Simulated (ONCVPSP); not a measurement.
## PBE ONCV dataset for Pu (Z = 94), scalar-relativistic all-electron reference.

* Element: plutonium
* Generator: ONCVPSP 4.0.1
* Type: optimised norm-conserving Vanderbilt (ONCV)
* Functional: PBE
* Relativity: scalar-relativistic
* Frozen core: [Xe] 4f14 5d10
* Valence charge: 16
* Reference configuration: 5f6 6s2 6p6 7s2
* Partial waves: 6s+7s: rc 2.15 bohr, ncon 4, nbas 8, qcut 6.7 1/bohr, 2 projectors; 6p: rc 2.00 bohr, ncon 3, nbas 7, qcut 3.3 1/bohr, 2 projectors, debl 2.5 Ha; d scattering state at 0.2 Ha: rc 1.70 bohr, ncon 3, nbas 8, qcut 6.2 1/bohr, 2 projectors, debl 3.1 Ha; 5f: rc 1.80 bohr, ncon 4, nbas 9, qcut 11.5 1/bohr, 1 projector
* Local potential: polynomial inside 1.65 bohr (lpopt 2, dvloc0 6 Ha)
* Core correction: Teter function, fcfact 3.5, rcfact 1.3

In the d channel the program set the typed energies aside and used 0.050, 3.150 Ha.

All-electron outer shells of the reference configuration (PBE, scalar-relativistic, ld1.x):

```json
{"shell": "6s", "level (eV)": "-49.01", "outermost node (bohr)": "0.75", "outermost maximum (bohr)": "1.29"}
{"shell": "6p", "level (eV)": "-22.38", "outermost node (bohr)": "0.85", "outermost maximum (bohr)": "1.56"}
{"shell": "7s", "level (eV)": "-3.85", "outermost node (bohr)": "1.69", "outermost maximum (bohr)": "3.47"}
{"shell": "5f", "level (eV)": "-1.97", "outermost node (bohr)": "0.42", "outermost maximum (bohr)": "0.99"}
```

Calculated quality:

- Cutoffs needed: 43 Ha and 50 Ha (the cutoffs (Ha) at which the residual kinetic energy of the hardest occupied pseudo-wave falls to 1 and 0.1 mHa per electron) The cutoffs count occupied waves only; projector 2 of the d channel, the hardest unoccupied one, needs 114 Ha at the loose tolerance.
- Ghost test: ghosts flagged at negative energy: d at -64.0 eV; GHOST(+) flags only above 600 eV; a true bound ghost makes a file unfit for plane-wave use
- Configuration tests: 1 of 4 tests not solved or not reliable
- rms error of d²Exc/dni dnj: 4.78 mHa without and 1.95 mHa with the model core

Generation and tests took about 5 s on one core of a shared server CPU.
